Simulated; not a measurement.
Ionisation ladder of rhenium, from Re44+ to Re65+. Each ion is in the ground configuration listed by NIST, and IE = E(next ion) - E(this ion). All-electron calculation, scalar-relativistic Kohn-Sham, exchange-only LDA, spin-polarised, spherical densities, point nucleus; open shells are filled with parallel spins first (spin-orbit coupling, left out, can overturn this in heavy ions). Program: a radial shooting solver on a logarithmic mesh with Libxc functionals.

\begin{tabular}{lrrrrrr}
species & configuration & E (hartree) & IE, Delta-SCF (eV) & IE, NIST (eV) & kind & error (eV) \\ \hline
Re44+ & [Ar] 3d10 4s2 4p1 & -15368.0697 & 2229.4 & 2302 & theory & -72.6 \\
Re45+ & [Ar] 3d10 4s2 & -15286.1418 & 2460.6 & 2450 & theory & +10.6 \\
Re46+ & [Ar] 3d10 4s1 & -15195.7153 & 2523.6 & 2514.5 & semi-emp. & +9.1 \\
Re47+ & [Ar] 3d10 & -15102.9732 & 4236.8 & 4214 & exp. & +22.8 \\
Re48+ & [Ar] 3d9 & -14947.2730 & 4365.6 & 4335 & theory & +30.6 \\
Re49+ & [Ar] 3d8 & -14786.8390 & 4495.5 & 4468 & theory & +27.5 \\
Re50+ & [Ar] 3d7 & -14621.6337 & 4626.2 & 4609 & theory & +17.2 \\
Re51+ & [Ar] 3d6 & -14451.6246 & 4757.6 & 4745 & theory & +12.6 \\
Re52+ & [Ar] 3d5 & -14276.7872 & 4927.7 & 4877 & theory & +50.7 \\
Re53+ & [Ar] 3d4 & -14095.6966 & 5064.6 & 5099 & theory & -34.4 \\
Re54+ & [Ar] 3d3 & -13909.5752 & 5202.5 & 5236 & theory & -33.5 \\
Re55+ & [Ar] 3d2 & -13718.3866 & 5341.2 & 5388 & theory & -46.8 \\
Re56+ & [Ar] 3d1 & -13522.0999 & 5480.6 & 5528 & theory & -47.4 \\
Re57+ & [Ar] & -13320.6922 & 6028.4 & 5919 & theory & +109.4 \\
Re58+ & [Ne] 3s2 3p5 & -13099.1524 & 6151.1 & 6042 & theory & +109.1 \\
Re59+ & [Ne] 3s2 3p4 & -12873.1034 & 6272.0 & 6176 & theory & +96.0 \\
Re60+ & [Ne] 3s2 3p3 & -12642.6131 & 6430.5 & 6300 & theory & +130.5 \\
Re61+ & [Ne] 3s2 3p2 & -12406.2968 & 6556.1 & 6810 & theory & -253.9 \\
Re62+ & [Ne] 3s2 3p1 & -12165.3641 & 6679.9 & 6952 & theory & -272.1 \\
Re63+ & [Ne] 3s2 & -11919.8836 & 7247.1 & 7230 & theory & +17.1 \\
Re64+ & [Ne] 3s1 & -11653.5572 & 7383.1 & 7366 & theory & +17.1 \\
Re65+ & [Ne] & -11382.2341 & 16509.3 & 16080 & theory & +429.3 \\
\end{tabular}

Reference values: NIST Atomic Spectra Database (exp. = measured, semi-emp. = semi-empirical, theory = theoretical value adopted there). The ionisation energy per charge of the ion left behind rises most, in proportion, at Re65+ ([Ne]), from 113.59 to 250.14 eV. Open shells are spherical and high-spin; term and fine-structure splittings are not resolved. Spin-orbit splitting is averaged out at the scalar-relativistic level.

Time and hardware: 23 timed runs behind this took 0.08 to 0.18 s of wall time each (median 0.13 s), on one thread (processor not recorded).
